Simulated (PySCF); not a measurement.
CN, charge +1, singlet, at a GFN2-xTB geometry (a state made from the parent by changing its charge). Base run: PBE/def2-SV(P) in PySCF.

Input for PySCF:
```python
from pyscf import gto, scf, dft

mol = gto.M(
    atom='''
C    -0.00000000   -0.00000000   -0.59337256
N     0.00000000    0.00000000    0.50860505
''',
    basis='def2-sv(p)',
    charge=1,
    verbose=3,
)

mf = dft.RKS(mol)
mf.xc = 'pbe'
mf.kernel()
```

Each row names what was changed in the base input (with any setting that the change needs).

```tsv
change	ΔE vs base (mEh)	fitting functions
base	0.000	-
auxbasis = def2-universal-jkfit	-0.025	152
auxbasis = default (with mf = mf.density_fit())	-0.095	98
auxbasis = cc-pvdz-jkfit	-0.072	140
auxbasis = cc-pvtz-ri	-0.120	162
auxbasis = even-tempered beta=2.0	-0.013	242
auxbasis = def2-svp-ri	…	…
auxbasis = def2-tzvp-ri	-0.091	152
auxbasis = even-tempered beta=1.6	0.000	356
auxbasis = autoaux	-0.009	222
```

**Question.** Some entries are withheld; supply them.

**Answer.** 
- auxbasis = def2-svp-ri, ΔE vs base (mEh): -4.975
- auxbasis = def2-svp-ri, fitting functions: 96

A fitting set is made for a task (jfit for Coulomb, jkfit for Coulomb and exchange, ri for correlation) and for a family of orbital bases.
